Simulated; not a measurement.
Problem. The mean radii <r> (bohr) of the occupied orbitals of an atom or ion are listed with their occupations. All-electron calculation, scalar-relativistic Kohn-Sham, BLYP, spin-polarised, spherical densities, point nucleus. Program: a radial shooting solver on a logarithmic mesh with Libxc functionals.

| orbital | occ. | <r> |
|---|---|---|
| 1s down | 1 | 0.01196 |
| 1s up | 1 | 0.01196 |
| 2s up | 1 | 0.05020 |
| 2s down | 1 | 0.05020 |
| 2p up | 3 | 0.04811 |
| 2p down | 3 | 0.04811 |
| 3s up | 1 | 0.1299 |
| 3s down | 1 | 0.1299 |
| 3p up | 3 | 0.1364 |
| 3p down | 3 | 0.1364 |
| 3d up | 5 | 0.1247 |
| 3d down | 5 | 0.1246 |
| 4s up | 1 | 0.2790 |
| 4s down | 1 | 0.2790 |
| 4p up | 3 | 0.3048 |
| 4p down | 3 | 0.3048 |
| 4d up | 5 | 0.3149 |
| 4d down | 5 | 0.3149 |
| 4f up | 7 | 0.3047 |
| 4f down | 7 | 0.3047 |
| 5s up | 1 | 0.5660 |
| 5s down | 1 | 0.5657 |
| 5p up | 3 | 0.6434 |
| 5p down | 3 | 0.6430 |
| 5d up | 5 | 0.7436 |
| 5d down | 5 | 0.7432 |
| 6s up | 1 | 1.248 |
| 6s down | 1 | 1.252 |
| 6p up | 3 | 1.595 |
| 6p down | 3 | 1.604 |
| 5f up | 7 | 1.106 |
| 5f down | 5 | 1.118 |

Name the element and its charge. Open shells, if any, are filled with parallel spins first.

Solution. Z = 100, fermium, charge +2: Fm2+ in [Rn] 5f12. The 1s radius gives Z: for a bare nucleus <r> = (2 gamma + 1)/(2Z) with gamma = sqrt(1 - (Z/c)^2), 0.01184 bohr for Z = 100, and screening makes it slightly larger (0.01196 here). The occupations add up to 98, and the charge is Z minus that.

Timing: the calculation behind this needed 0.42 s of wall time on one thread (processor not recorded).
